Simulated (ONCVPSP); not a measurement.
# Building the ONCV potential for indium (LDA (Perdew-Wang 92), fully relativistic).

ONCVPSP 4.0.1 input, shortened (lines: element, Z, core and valence counts, functional; n l f; lmax; l rc ep ncon nbas qcut; lloc lpopt rc5 dvloc0; l nproj debl; icmod fcfact rcfact), LDA (Perdew-Wang 92), fully relativistic:

```
  In 49.00    7    4  -001012      upf
    1    0    2.00
    2    0    2.00
    2    1    6.00
    3    0    2.00
    3    1    6.00
    3    2   10.00
    4    0    2.00
    4    1    6.00
    4    2   10.00
    5    0    1.00
    5    1    2.00
    2
    0    2.20    0.00    5    9    3.10
    1    1.30    0.00    4    8   11.30
    2    1.65    0.00    3    8   10.60
    4    5    0.85   -1.00
    0    1    1.10
    1    2    0.90
    2    3    0.40
    1    0.50    0.00
```

Open shells are filled in proportion to 2j + 1.

In the d channel the program set the typed energies aside and used -0.733, 0.250, 0.650 Ha (j = l + 1/2; the other j can differ).

All-electron outer shells of the reference configuration (LDA (PZ), scalar-relativistic, ld1.x):

```json
{"shell": "3d", "level (eV)": "-434.66", "outermost node (bohr)": "–", "outermost maximum (bohr)": "0.26"}
{"shell": "4s", "level (eV)": "-121.12", "outermost node (bohr)": "0.41", "outermost maximum (bohr)": "0.77"}
{"shell": "4p", "level (eV)": "-79.71", "outermost node (bohr)": "0.42", "outermost maximum (bohr)": "0.82"}
{"shell": "4d", "level (eV)": "-20.31", "outermost node (bohr)": "0.40", "outermost maximum (bohr)": "0.94"}
{"shell": "5s", "level (eV)": "-9.48", "outermost node (bohr)": "1.02", "outermost maximum (bohr)": "2.11"}
{"shell": "5p", "level (eV)": "-3.40", "outermost node (bohr)": "1.14", "outermost maximum (bohr)": "2.74"}
```

Problem. Does the generator finish with these settings?

Solution. Yes, a potential is produced and its reference levels are reproduced.

Problem. Estimate the cutoffs (Ha) at which the residual kinetic energy of the hardest occupied pseudo-wave falls to 1 and 0.1 mHa per electron.

Solution. 40 Ha and 49 Ha.

Problem. What does a ghost test show?

Solution. Ghosts flagged at negative energy: s at -470.1 eV; no localised positive-energy state flagged. A true bound ghost makes a file unfit for plane-wave use.

4 of 4 tests not solved or not reliable.

The ONCVPSP run behind this needed 5.2 s of wall time on one thread (processor not recorded).
